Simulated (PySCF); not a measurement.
**Electronic absorption of Cu(acnac)(SMe2)**

Cu(acnac)(SMe2), C7H14CuNOS (singlet state).
Bonds: Cu1–O2, Cu1–N8, Cu1–S17, O2–C3, C3–C4, C3–C5, C5–C6, C6–C7, C6–N8, S17–C18, S17–C19. Hydrogens: H9, H10, H11 on C4; H12 on C5; H13, H14, H15 on C7; H16 on N8; H20, H21, H22 on C18; H23, H24, H25 on C19.

Computed with TDDFT CAM-B3LYP/def2-SVPD, vertical, gas phase, core orbitals frozen in the response (PySCF 2.14.0, density-fitted response routines). Isolated species at its PBE0-D3(BJ)/def2-SVP geometry, gas phase.

```json
{"state": "S1", "E (eV)": "3.84", "ν̃ (cm⁻¹)": "30950", "f": "0.0008", "main configurations (H = HOMO, L = LUMO)": "H→L (94%)"}
{"state": "S2", "E (eV)": "4.35", "ν̃ (cm⁻¹)": "35090", "f": "0.0060", "main configurations (H = HOMO, L = LUMO)": "H→L+2 (86%)"}
{"state": "S3", "E (eV)": "4.46", "ν̃ (cm⁻¹)": "35940", "f": "0.206", "main configurations (H = HOMO, L = LUMO)": "H-1→L (87%)"}
{"state": "S4", "E (eV)": "4.63", "ν̃ (cm⁻¹)": "37380", "f": "0.0002", "main configurations (H = HOMO, L = LUMO)": "H→L+1 (71%)"}
{"state": "S5", "E (eV)": "5.08", "ν̃ (cm⁻¹)": "41000", "f": "0.0030", "main configurations (H = HOMO, L = LUMO)": "H-1→L+1 (64%), H-1→L+4 (10%), H-1→L+3 (10%)"}
{"state": "S6", "E (eV)": "5.33", "ν̃ (cm⁻¹)": "43000", "f": "0.068", "main configurations (H = HOMO, L = LUMO)": "H-1→L+2 (59%)"}
{"state": "S7", "E (eV)": "5.35", "ν̃ (cm⁻¹)": "43140", "f": "0.0027", "main configurations (H = HOMO, L = LUMO)": "H-2→L (75%), H-3→L (10%)"}
{"state": "S8", "E (eV)": "5.43", "ν̃ (cm⁻¹)": "43830", "f": "0.083", "main configurations (H = HOMO, L = LUMO)": "H→L+3 (30%), H→L+4 (22%), H-1→L+2 (15%)"}
{"state": "S9", "E (eV)": "5.44", "ν̃ (cm⁻¹)": "43900", "f": "0.0056", "main configurations (H = HOMO, L = LUMO)": "H-3→L (77%), H-2→L (11%)"}
{"state": "S10", "E (eV)": "5.59", "ν̃ (cm⁻¹)": "45110", "f": "0.053", "main configurations (H = HOMO, L = LUMO)": "H-2→L+1 (29%), H-4→L (18%), H-3→L+1 (13%)"}
{"state": "S11", "E (eV)": "5.60", "ν̃ (cm⁻¹)": "45140", "f": "0.0085", "main configurations (H = HOMO, L = LUMO)": "H-4→L (35%), H-2→L+1 (17%), H→L+3 (11%)"}
{"state": "S12", "E (eV)": "5.63", "ν̃ (cm⁻¹)": "45450", "f": "0.0009", "main configurations (H = HOMO, L = LUMO)": "H-2→L+2 (55%), H→L+7 (12%)"}
{"state": "S13", "E (eV)": "5.67", "ν̃ (cm⁻¹)": "45760", "f": "0.0024", "main configurations (H = HOMO, L = LUMO)": "H-1→L+4 (42%), H-4→L+1 (14%), H-5→L+1 (8%)"}
{"state": "S14", "E (eV)": "5.69", "ν̃ (cm⁻¹)": "45930", "f": "0.0027", "main configurations (H = HOMO, L = LUMO)": "H-4→L+1 (28%), H-3→L+2 (22%)"}
{"state": "S15", "E (eV)": "5.74", "ν̃ (cm⁻¹)": "46310", "f": "0.015", "main configurations (H = HOMO, L = LUMO)": "H-3→L+1 (34%), H-4→L+2 (14%), H-2→L+1 (8%)"}
```

Triplets (Tamm–Dancoff): T1 3.06 eV, H-1→L (89%); T2 3.66 eV, H→L (91%); T3 4.05 eV, H→L+1 (57%), H→L+3 (14%); T4 4.19 eV, H→L+2 (83%).

The lowest singlet lies at 3.84 eV (323 nm, ultraviolet) and is very weak; its leading configuration is HOMO→LUMO (94%). The most intense listed level is S3 at 4.46 eV (278 nm, f = 0.206), 0.62 eV above S1. S8/S9 and S10/S11 lie within about 0.01 eV of each other in each set. For S1 the Löwdin share of copper is 56% in HOMO and at most 12% in LUMO; for S3 the Löwdin share of copper is at most 12% in HOMO-1 and at most 12% in LUMO. The oscillator strengths of these states sum to 0.457; summed over the whole spectrum of an exact calculation they would give the number of electrons, 116 (Thomas–Reiche–Kuhn). Orbital energies (eV): HOMO-3 -8.26, HOMO-2 -8.14, HOMO-1 -6.78, HOMO -6.65, LUMO 0.60, LUMO+1 0.77, LUMO+2 0.95. Weighted by f, the mean energy of these states is 4.99 eV. Singlets were solved by full linear response, triplets in the Tamm–Dancoff approximation.

Time and hardware: the TDDFT CAM-B3LYP/def2-SVPD run behind this (25 atoms in its input) needed 1.7 min (wall time) on 2 threads of AMD EPYC 9R45, with a peak memory of 3.1 GiB. The host was shared with other jobs, which can slow a run.
